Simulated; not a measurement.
Ionisation ladder of xenon, from Xe to Xe21+. Each ion is in the ground configuration listed by NIST, and IE = E(next ion) - E(this ion). Calculated with a radial shooting solver on a logarithmic mesh with Libxc functionals: Dirac Kohn-Sham, relativistic LDA (MacDonald-Vosko exchange, VWN5 correlation), spin-unpolarised, spherical densities, finite nucleus; open shells fill j = l - 1/2 first; Fermi nuclear charge, rms radius 4.7859 fm.

species	configuration	E (hartree)	IE, Delta-SCF (eV)	IE, NIST (eV)	kind	error (eV)
Xe	[Xe]	-7433.23627	12.259	12.130	exp.	+0.129
Xe+	[Kr] 4d10 5s2 5p5	-7432.78577	21.396	20.975	semi-emp.	+0.421
Xe2+	[Kr] 4d10 5s2 5p4	-7431.99947	31.306	31.05	semi-emp.	+0.256
Xe3+	[Kr] 4d10 5s2 5p3	-7430.84898	41.853	42.2	exp.	-0.347
Xe4+	[Kr] 4d10 5s2 5p2	-7429.31090	55.017	54.1	semi-emp.	+0.917
Xe5+	[Kr] 4d10 5s2 5p1	-7427.28907	66.911	66.70	exp.	+0.208
Xe6+	[Kr] 4d10 5s2	-7424.83013	93.386	91.6	semi-emp.	+1.786
Xe7+	[Kr] 4d10 5s1	-7421.39825	106.96	105.98	exp.	+1.0
Xe8+	[Kr] 4d10	-7417.46771	179.36	179.8	exp.	-0.5
Xe9+	[Kr] 4d9	-7410.87632	204.48	202	theory	+2.5
Xe10+	[Kr] 4d8	-7403.36195	230.40	229.0	semi-emp.	+1.4
Xe11+	[Kr] 4d7	-7394.89508	257.09	255	theory	+2.1
Xe12+	[Kr] 4d6	-7385.44733	284.52	281	theory	+3.5
Xe13+	[Kr] 4d5	-7374.99135	312.68	314	theory	-1.3
Xe14+	[Kr] 4d4	-7363.50068	344.34	343	theory	+1.3
Xe15+	[Kr] 4d3	-7350.84649	374.09	374	theory	+0.1
Xe16+	[Kr] 4d2	-7337.09886	404.51	404	theory	+0.5
Xe17+	[Kr] 4d1	-7322.23327	435.58	434	theory	+1.6
Xe18+	[Kr]	-7306.22588	551.16	549	theory	+2.2
Xe19+	[Ar] 3d10 4s2 4p5	-7285.97109	584.09	582	theory	+2.1
Xe20+	[Ar] 3d10 4s2 4p4	-7264.50610	617.42	616	theory	+1.4
Xe21+	[Ar] 3d10 4s2 4p3	-7241.81626	651.11	650	theory	+1.1

Reference values: NIST Atomic Spectra Database (exp. = measured, semi-emp. = semi-empirical, theory = theoretical value adopted there). Errors are taken from the NIST values before rounding. The ionisation energy per charge of the ion left behind rises most, in proportion, at Xe8+ ([Kr] 4d10), from 13.369 to 19.929 eV. Against the entries that are not theoretical the mean signed error is +0.8 % and the largest +2.0 %. Spin polarisation and multiplet splitting are left out, so open shells lie too high by an amount that depends on their filling.

Beside tabulated values, note that spin-unpolarised runs miss the spin-polarisation part of the exchange energy of open shells.

Timing: 23 timed runs behind this took 0.12 to 5.8 s of wall time each (median 0.15 s), on one thread (processor not recorded).
